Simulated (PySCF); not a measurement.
Al2(mu-H)2(Me)4 (C4H14Al2), SMILES [CH3][AlH][CH3].[CH3][AlH][CH3] (of the two monomers; the molecule is their bridged dimer), neutral, multiplicity 1. Atoms are numbered in the order given.

```xyz
20

Al     0.0000     0.0000     1.3119
Al     0.0000     0.0000    -1.3119
H     -1.1504     0.0000     0.0000
C      0.0000     1.7562     2.1801
H      0.8867     1.8849     2.8248
H      0.0000     2.5819     1.4495
H     -0.8867     1.8849     2.8248
C      0.0000    -1.7562     2.1801
H      0.8867    -1.8849     2.8248
H     -0.8867    -1.8849     2.8248
H      0.0000    -2.5819     1.4495
H      1.1504     0.0000     0.0000
C      0.0000     1.7562    -2.1801
H      0.8867     1.8849    -2.8248
H     -0.8867     1.8849    -2.8248
H      0.0000     2.5819    -1.4495
C      0.0000    -1.7562    -2.1801
H      0.8867    -1.8849    -2.8248
H      0.0000    -2.5819    -1.4495
H     -0.8867    -1.8849    -2.8248
```

Coordinates come from a B3LYP-D3(BJ)/def2-SVP optimisation. The isomer is the one that the SMILES or the coordinates give; other isomers of the formula were not compared.

Level of theory: PBE/def2-TZVP run with PySCF.

Symmetry labels are those of the subgroup D2h that the program uses (full group D2h).

**Question.** List the valence orbital energies around the gap with their symmetry. (An estimate is asked for; the answer gives what the named calculation found.)

**Answer.** 
```csv
orbital,symmetry,energy (eV)
HOMO−7,B1g,-9.26
HOMO−6,Au,-9.24
HOMO−5,B3g,-9.12
HOMO−4,B1u,-8.33
HOMO−3,B3u,-7.78
HOMO−2,Ag,-6.98
HOMO−1,B2u,-6.66
HOMO,B3g,-6.42
LUMO,B2g,-0.68
LUMO+1,B1u,-0.36
LUMO+2,Ag,-0.29
LUMO+3,B2u,-0.16
```
